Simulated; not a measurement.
Species: Re2+. Configuration: [Xe] 4f14 5d5 (the NIST ground configuration).

All-electron calculation, scalar-relativistic Kohn-Sham, PBE, spin-unpolarised, spherical densities, point nucleus. Program: a radial shooting solver on a logarithmic mesh with Libxc functionals.

Energy parts (eV):
part                       energy
total                  -454193.08
kinetic                 502028.05
electron-nucleus      -1123217.95
Hartree                 175975.60
exchange-correlation     -8978.78

Orbitals (lengths in bohr, moments of r in powers of bohr):
orbital  occ.  eigenvalue (eV)       <r^4>
1s          2        -71684.43   5.452e-07
2s          2        -12442.26  0.00008161
2p          6        -10858.97  0.00006453
3s          2        -2893.396    0.002990
3p          6        -2426.618    0.003231
3d         10        -1897.891    0.002494
4s          2        -616.9831     0.06953
4p          6        -463.9077     0.09278
4d         10        -271.9522      0.1348
4f         14         -58.9225      0.4020
5s          2        -101.8698       2.134
5p          6         -63.6571       4.160
5d          5         -21.4164       24.84

The highest occupied level is 5d at -21.416 eV. For comparison, the ionisation energy in NIST's Atomic Spectra Database is 27 eV (theoretical). In exact Kohn-Sham theory the highest level is minus the ionisation energy, but local and semilocal functionals leave it too shallow, through self-interaction and a potential that decays too fast; potentials with the right tail come closer. The density falls to 0.001 e/bohr^3 at r = 3.72 bohr.

Beside tabulated values, note that spin-unpolarised runs miss the spin-polarisation part of the exchange energy of open shells.

Run time: the calculation behind this took 0.16 s (wall time) on one thread of Arm Neoverse V2. The host was shared, so the time is rough.
